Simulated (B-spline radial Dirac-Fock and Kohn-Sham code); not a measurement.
# Magnetic form factor of the 3d shell of Bh⁸⁸⁺

System: Bh⁸⁸⁺, configuration 1s2 2s2 2p6 3s2 3p6 3d1 (predicted ground configuration).

Level of theory: configuration-average Dirac-Fock orbitals; a radial finite-basis atomic code. ⟨j_K⟩ is the integral of the 3d radial density with the spherical Bessel function j_K(4πsr), s = sin θ/λ.

```
s (Å⁻¹)    ⟨j0⟩    ⟨j2⟩    ⟨j4⟩
      0  1.0000  0.0000  0.0000
   0.05  0.9998  0.0001  0.0000
    0.1  0.9990  0.0004  0.0000
   0.15  0.9979  0.0009  0.0000
    0.2  0.9962  0.0015  0.0000
   0.25  0.9941  0.0024  0.0000
    0.3  0.9915  0.0034  0.0000
   0.35  0.9884  0.0046  0.0000
    0.4  0.9849  0.0060  0.0000
   0.45  0.9809  0.0076  0.0000
    0.5  0.9765  0.0094  0.0000
    0.6  0.9663  0.0134  0.0001
    0.7  0.9544  0.0180  0.0001
    0.8  0.9409  0.0233  0.0002
    0.9  0.9258  0.0292  0.0004
      1  0.9092  0.0356  0.0005
    1.1  0.8912  0.0425  0.0008
    1.2  0.8719  0.0497  0.0011
    1.4  0.8298  0.0654  0.0019
    1.6  0.7836  0.0821  0.0032
```

Radial moments of the shell: ⟨r²⟩ = 0.01291, ⟨r⁴⟩ = 0.0002777, ⟨r⁶⟩ = 8.954e-06 in powers of bohr.

Values without a named source are computed, but for edge energies of neutral atoms, which are taken from tables.
